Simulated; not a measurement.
The same substitution along the group F, Cl, Br.

Program: an electronic-structure code. Geometries: PBE0-D4/def2-TZVP. ΔE: electronic, gas phase. CBS: MP2 limit from def2 TZ/QZ plus the TZ coupled-cluster correction, frozen cores. This one scheme is used for every species. DFT in def2-TZVPP. For Br outer-core shells are correlated without core-valence functions, which leaves a few kJ/mol of doubt a bond. Scalar relativity is left out up to krypton. One conformer a species, not always the lowest.

```csv
reaction,CCSD/CBS(def2) (kcal/mol),B2PLYP (kcal/mol),MP2/CBS(def2) (kcal/mol)
`FC1O[SiH2]1` + H₂S → `SC1O[SiH2]1` + H–F,-7.5,-5.3,-11.6
`ClC1O[SiH2]1` + H₂S → `SC1O[SiH2]1` + HCl,-4.4,-3.9,-5.1
`BrC1O[SiH2]1` + H₂S → `SC1O[SiH2]1` + HBr,-2.8,-2.3,-2.9
```

**Question.** Give the CCSD(T)/CBS values in the same order. (An estimate is asked.)

**Answer.** Computed: -8.3, -4.5, -2.7 kcal/mol.

Largest T1 diagnostic: 0.015, for `FC1O[SiH2]1`.

Wall-clock times of runs on species here: PBE0-D4/def2-TZVP vibrational analysis (8 runs), 1.2 s to 1.8 min each. They ran on 2 threads of various AMD EPYC and Arm Neoverse processors (where recorded). Some shared hosts; development build.
